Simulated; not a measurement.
Input:

Input:
```yaml
crystal:
  periodic: [false, false, false]
  atoms:
    - {symbol: Bi, position_ang: [0.20241205, 0.09192565, 0.07165577]}
    - {symbol: F, position_ang: [-1.09530629, 0.66388195, -1.26837122]}
    - {symbol: F, position_ang: [-0.77138265, -1.51164069, 0.60754579]}
basis:
  gaussian:
    orbitals: def2-TZVPD
hamiltonian:
  xc: {name: wB97X-V}
total_charge: 2
magnetization: {spin_polarized: true, initial_magnetization: 1}
```

Question: Predict the final energy.

Answer: -413.32290 Eh (wB97X-V/def2-TZVPD). The basis has 136 functions.

This state (charge 2, doublet) is run at the relaxed geometry of the species with charge 1 and multiplicity 1.
